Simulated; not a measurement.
A set of 12 reactions (group exchange), with CCSD(T)/CBS values in kJ/mol:

```tsv
reaction	ΔE
`S[SiH](Cl)CCl` + `CCO` → `OC[SiH](S)Cl` + `CCCl`	9.3
`BO[CH2][GeH3]` + `[CH3][SbH2]` → `[BH2][SbH][CH3]` + `O[CH2][GeH3]`	141.4
`O=C([SiH3])S[SiH3]` + `[SiH3][SiH]1[CH2][AlH]1` → `[SiH3][SiH2][SiH]1[CH2][AlH]1` + `O=CS[SiH3]`	-19.6
`N[SiH2]I` + CH₃OH → `N[SiH2]CO` + HI	110.9
`BN([SiH3])[SiH3]` + `OC1CC1` → `OC1([SiH3])CC1` + `BN[SiH3]`	47.7
`[SiH3]C=S` + `COC(N)(O)F` → `NC(O)(F)O[SiH3]` + `CC=S`	-156.0
`C=CCCCCCCCC` + `CCC` → `C=CCCCCC` + `CCCCCC`	-9.1
`[SiH3][O][Zn][Cl]` + `C/C(O)=C/Cl` → `O/C([SiH3])=C\Cl` + `C[O][Zn][Cl]`	198.6
`COBC=O` + `CCN` → `BOC` + `CC(N)C=O`	-2.6
`CCC1=CCCC1` + `CC1CC1` → `CC1(C)CC1` + `CC1=CCCC1`	-12.7
`CC(=O)OBCl` + `[CH3][GeH]([SiH3])[Cl]` → `[SiH3][GeH]([Cl])[BH]Cl` + `COC(C)=O`	187.4
`[Cl][SnH2][SeH]` + `[SiH3]Br` → `[SeH][SiH2]Br` + `[Cl][SnH3]`	21.5
```

Gas-phase electronic energies from the program, PBE0-D4/def2-TZVP geometries. CCSD(T)/CBS is the MP2 limit (def2-TZVPP, def2-QZVPP) plus CCSD(T) − MP2 in def2-TZVPP, frozen cores. This one scheme is used for every species. Double bonds are as drawn, so ΔE can hold a change between cis and trans. Functionals use def2-TZVPP. B3LYP here is the variant with VWN-RPA as its local correlation; programs differ in this. def2 core potentials past Kr. For Br, Ge, I, Sb, Se, Sn outer-core shells are correlated without core-valence functions, which leaves a few kJ/mol of doubt a bond. Scalar relativity is left out up to krypton. One conformer a species, not always the lowest.

Give the mean, mean absolute and largest difference (level minus CCSD(T)/CBS, kJ/mol) for: PBE-D4, r2SCAN-D4, PBE0-D4, B3LYP-D4, ωB97X-V, ωB97M-V, B2PLYP, PBE, CCSD(T)/def2-TZVPP, HF/def2-QZVPP, MP2/def2-QZVPP, SCS-MP2/def2-QZVPP, MP2/CBS(def2), CCSD/CBS(def2). (Best estimate.)

The calculation gave: 
```tsv
level	mean	mean absolute	largest
PBE-D4	-4.7	7.2	-24.2
r2SCAN-D4	-2.0	3.1	-6.7
PBE0-D4	-3.1	4.0	-10.6
B3LYP-D4	-0.5	3.5	12.0
ωB97X-V	-1.5	3.2	6.8
ωB97M-V	-0.5	3.1	9.3
B2PLYP	0.6	2.5	10.1
PBE	-4.4	7.2	-23.5
CCSD(T)/def2-TZVPP	-0.6	2.2	-8.5
HF/def2-QZVPP	4.8	7.8	17.6
MP2/def2-QZVPP	1.2	3.7	9.1
SCS-MP2/def2-QZVPP	1.9	3.0	6.5
MP2/CBS(def2)	1.3	4.1	10.1
CCSD/CBS(def2)	0.6	1.3	3.8
```

The largest T1 diagnostic in the set is 0.017, for `O=C([SiH3])S[SiH3]` (customary mark 0.02).

CCSD(T)/CBS is a level of theory with its own doubt, and the functionals carry their triple-zeta basis error, so these figures describe this set and don't rank the functionals.

Wall-clock times of runs on species here (2 to 30 atoms): PBE-D4/def2-TZVPP single point (48 runs), 0.4 to 12 s each on 2 to 4 threads, plus one NVIDIA H100 GPU for 6 of the runs; B97M-V/def2-TZVPP single point (36 runs), 0.9 to 16 s each on 2 to 4 threads, plus one NVIDIA H100 GPU for 2 of the runs; MP2/def2-QZVPP single point (43 runs), 3.9 to 43 s each on 2 to 4 threads, plus one NVIDIA H100 GPU for 6 of the runs; PBE0-D4/def2-TZVP vibrational analysis (35 runs), 3.6 s to 3.8 min each on 2 to 4 threads, plus one NVIDIA H100 GPU for one of the runs. They ran on various AMD EPYC, Arm Neoverse and Intel Xeon processors (where recorded). Some hosts and some GPUs were shared with other jobs. The program was a development build.
